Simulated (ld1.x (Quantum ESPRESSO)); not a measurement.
# Building the RRKJ potential for Pb (PBE, scalar-relativistic).

lead, norm-conserving RRKJ (Kleinman–Bylander form), made with ld1.x (Quantum ESPRESSO) 7.5 (PBE, scalar-relativistic). Core [Xe], reference 4f14 5d10 6s2 6p2. Waves: 6s (bound): rc 2.05 bohr; 6p (bound): rc 2.30 bohr; 4f (bound): rc 0.50 bohr; 5d (bound): rc 1.80 bohr. Local part: the d channel. Core correction: Bessel-smoothed model core inside 0.40 bohr. rho0 = 0.005.

**Question.** Does the generator finish with these settings?

**Answer.** No. ld1.x (Quantum ESPRESSO) 7.5 stopped with "compute_phi: phi has nodes before r_c": the RRKJ expansion in Bessel functions gave a pseudo-wave with a node inside its radius. Before that it printed "This function has    1 nodes for 0 < r <    2.324".

The run behind this lasted 0.16 s of wall time on one thread (processor not recorded).
